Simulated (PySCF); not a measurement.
**A ladder of Hamiltonians for Lr⁹³⁺ (lawrencium, charge +93)**

Occupied: 1s1/2, 2s1/2, 2p1/2, 2p3/2. Hartree-Fock calculated with PySCF 2.14 in an even-tempered Gaussian basis (15 s from 32 bohr⁻², ratio 2.7; 14 p from 39 bohr⁻², ratio 2.7), Gaussian nucleus throughout. NR is non-relativistic, sf-X2C the spin-free one-electron X2C Hamiltonian, X2C adds the bare one-electron spin-orbit term, X2C-SNSO screens it by Boettger's factors, DC is four-component Dirac-Coulomb, and the Gaunt and Breit terms are added at first order (total energies over the DC spinors, levels after relaxing the spinors in that mean field). QED terms are absent. Levels marked empty are virtual spinors of this ion.

```json
{"Hamiltonian": "NR", "E (hartree)": "-20327.5019", "E − E(DC) (hartree)": "3500.7034", "CPU seconds": "0.37"}
{"Hamiltonian": "sf-X2C", "E (hartree)": "-23658.0801", "E − E(DC) (hartree)": "170.1251", "CPU seconds": "0.28"}
{"Hamiltonian": "X2C", "E (hartree)": "-23813.2190", "E − E(DC) (hartree)": "14.9863", "CPU seconds": "0.28"}
{"Hamiltonian": "X2C-SNSO", "E (hartree)": "-23806.0423", "E − E(DC) (hartree)": "22.1630", "CPU seconds": "0.24"}
{"Hamiltonian": "DC", "E (hartree)": "-23828.2052", "E − E(DC) (hartree)": "0.0000", "CPU seconds": "15"}
{"Hamiltonian": "DC+Gaunt", "E (hartree)": "-23783.9452", "E − E(DC) (hartree)": "44.2600", "CPU seconds": "22"}
{"Hamiltonian": "DC+Breit", "E (hartree)": "-23787.4974", "E − E(DC) (hartree)": "40.7078", "CPU seconds": "62"}
```

```csv
level (eV),NR,sf-X2C,X2C,X2C-SNSO,DC,DC+Gaunt,DC+Breit
1s1/2,-137687.6,-164697.5,-164566.8,-164572.9,-164874.9,-164141.2,-164185.9
2s1/2,-32160.2,-40300.0,-40266.5,-40268.0,-40324.0,-40232.2,-40239.9
2p1/2,-31618.9,-34114.9,-39597.3,-39442.2,-39507.4,-39348.8,-39361.3
2p3/2,-31618.9,-34114.9,-32397.8,-32427.9,-32457.8,-32370.7,-32383.8
3s1/2 (empty),-13652.9,-16276.3,-16270.1,-16270.4,-16284.0,-16258.8,-16262.2
3p1/2 (empty),-13479.8,-14523.1,-16031.2,-15989.9,-16007.6,-15966.5,-15971.2
3p3/2 (empty),-13479.8,-14523.1,-14030.4,-14039.1,-14045.7,-14022.5,-14027.2
```

```csv
interval (eV),X2C,X2C-SNSO,DC,DC+Gaunt,DC+Breit
2p3/2 − 2p1/2,7199,7014,7050,6978,6977
3p3/2 − 3p1/2,2001,1951,1962,1944,1944
```

Weight of the small component: 1s1/2 0.167, 2s1/2 0.0411, 2p1/2 0.0413, 2p3/2 0.0334, 3s1/2 0.0163, 3p1/2 0.0162, 3p3/2 0.0142.

Koopmans' value for the highest occupied level at DC+Breit: 32383.8 eV, against an ionisation energy of 32400 ± 400 eV (theoretical estimate listed by NIST; NIST Atomic Spectra Database, ionization energies); the former lacks relaxation, correlation, QED and recoil.

The whole ladder took 100 s of wall time on 1 thread of Intel(R) Xeon(R) Platinum 8488C (shared host), launched as `OMP_NUM_THREADS=1 python relrun2.py TASK.json OUT` (a driver that calls PySCF for each Hamiltonian).

Dirac-Coulomb iterations, started from the X2C spinors:

```
with_ssss True, with_gaunt False, with_breit False
light speed = 137.03599967994
init E= -23468.7179973555
cycle= 1 E= -23828.1923049786  delta_E= -359  |g|= 10.2  |ddm|= 0.23
cycle= 2 E= -23828.2052369555  delta_E= -0.0129  |g|= 0.121  |ddm|= 0.00626
cycle= 3 E= -23828.2052432848  delta_E= -6.33e-06  |g|= 0.00224  |ddm|= 0.000197
cycle= 4 E= -23828.2052432872  delta_E= -2.44e-09  |g|= 1.63e-05  |ddm|= 3.22e-06
```
